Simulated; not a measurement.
Reactions of CH5BS (`CBS`).

Computed with an electronic-structure code on PBE0-D4/def2-TZVP structures; ΔE is electronic, products minus reactants. CBS: MP2 limit from def2 TZ/QZ plus the TZ coupled-cluster correction, frozen cores. This one scheme is used for every species. Functionals use def2-TZVPP. B3LYP here is the variant with VWN-RPA as its local correlation; programs differ in this. Open shells (•) are unrestricted, without spin–orbit coupling. Elements past krypton have def2 core potentials. For Ge, In, Na outer-core shells are correlated without core-valence functions, which leaves a few kJ/mol of doubt a bond. Scalar relativity is left out up to krypton. One conformer a species, not always the lowest.

```json
{"reaction": "`CBS` + `C=C1N[SiH2]1` → `C=C1[SiH2]N1C` + `BS`", "HF/CBS(def2) (kJ/mol)": "58", "PBE0-D4 (kJ/mol)": "64", "MP2/CBS(def2) (kJ/mol)": "64", "B3LYP-D4 (kJ/mol)": "59", "CCSD(T)/CBS(def2) (kJ/mol)": "64"}
{"reaction": "`CBS` + `[OH][In]([SH])[O][SiH3]` → `CB(S)O[SiH3]` + `[OH][InH][SH]`", "HF/CBS(def2) (kJ/mol)": "-81", "PBE0-D4 (kJ/mol)": "-86", "MP2/CBS(def2) (kJ/mol)": "-69", "B3LYP-D4 (kJ/mol)": "-85", "CCSD(T)/CBS(def2) (kJ/mol)": "-71"}
{"reaction": "`CBS` + `CC(=O)O` → `CBOC(C)=O` + H₂S", "HF/CBS(def2) (kJ/mol)": "-31", "PBE0-D4 (kJ/mol)": "-7", "MP2/CBS(def2) (kJ/mol)": "-12", "B3LYP-D4 (kJ/mol)": "-17", "CCSD(T)/CBS(def2) (kJ/mol)": "-16"}
{"reaction": "`CBS` + H₂ → `BS` + CH₄", "HF/CBS(def2) (kJ/mol)": "-40", "PBE0-D4 (kJ/mol)": "-19", "MP2/CBS(def2) (kJ/mol)": "-16", "B3LYP-D4 (kJ/mol)": "-22", "CCSD(T)/CBS(def2) (kJ/mol)": "-20"}
{"reaction": "`CBS` + `[SiH3]`• → `C[B]S`• + SiH₄", "HF/CBS(def2) (kJ/mol)": "44", "PBE0-D4 (kJ/mol)": "51", "MP2/CBS(def2) (kJ/mol)": "53", "B3LYP-D4 (kJ/mol)": "50", "CCSD(T)/CBS(def2) (kJ/mol)": "51"}
{"reaction": "`CBS` + `CS[Si](F)(F)F` → `CB[Si](F)(F)F` + `CSS`", "HF/CBS(def2) (kJ/mol)": "199", "PBE0-D4 (kJ/mol)": "198", "MP2/CBS(def2) (kJ/mol)": "211", "B3LYP-D4 (kJ/mol)": "194", "CCSD(T)/CBS(def2) (kJ/mol)": "203"}
{"reaction": "`CBS` + `[SiH3][SiH2][GeH3]` → `CB[SiH3]` + `S[SiH2][GeH3]`", "HF/CBS(def2) (kJ/mol)": "61", "PBE0-D4 (kJ/mol)": "77", "MP2/CBS(def2) (kJ/mol)": "72", "B3LYP-D4 (kJ/mol)": "73", "CCSD(T)/CBS(def2) (kJ/mol)": "72"}
{"reaction": "`CBS` + `[Na][SH]` → `C[S][Na]` + `BS`", "HF/CBS(def2) (kJ/mol)": "88", "PBE0-D4 (kJ/mol)": "90", "MP2/CBS(def2) (kJ/mol)": "89", "B3LYP-D4 (kJ/mol)": "86", "CCSD(T)/CBS(def2) (kJ/mol)": "88"}
{"reaction": "`CBS` + `N[SiH3]` → `[SiH3]NBS` + CH₄", "HF/CBS(def2) (kJ/mol)": "-114", "PBE0-D4 (kJ/mol)": "-111", "MP2/CBS(def2) (kJ/mol)": "-115", "B3LYP-D4 (kJ/mol)": "-116", "CCSD(T)/CBS(def2) (kJ/mol)": "-113"}
{"reaction": "`CBS` + `NC[SiH3]` → `CBNC[SiH3]` + H₂S", "HF/CBS(def2) (kJ/mol)": "-52", "PBE0-D4 (kJ/mol)": "-50", "MP2/CBS(def2) (kJ/mol)": "-51", "B3LYP-D4 (kJ/mol)": "-56", "CCSD(T)/CBS(def2) (kJ/mol)": "-53"}
```

Largest T1 diagnostic: 0.016, for `[OH][InH][SH]`.

Wall times of runs on species here (2 to 15 atoms): PBE0-D4/def2-TZVPP single point (27 runs), 0.05 to 8.5 s each on 2 to 4 threads; B3LYP-D4/def2-TZVPP single point (27 runs), 0.1 to 12 s each on 2 to 4 threads; PBE0-D4/def2-TZVP relaxation (27 runs), 0.15 to 76 s each on 2 to 4 threads; CCSD(T)/def2-TZVPP single point (27 runs), 0.1 s to 4.3 min each on 2 to 4 threads, plus one NVIDIA H100 GPU for one of the runs; PBE0-D4/def2-TZVP vibrational analysis (25 runs), 0.15 s to 4.4 min each on 2 to 4 threads. They ran on various AMD EPYC, Arm Neoverse and Intel Xeon processors (where recorded). Some hosts and some GPUs were shared, so the times are rough. The program was a development build.
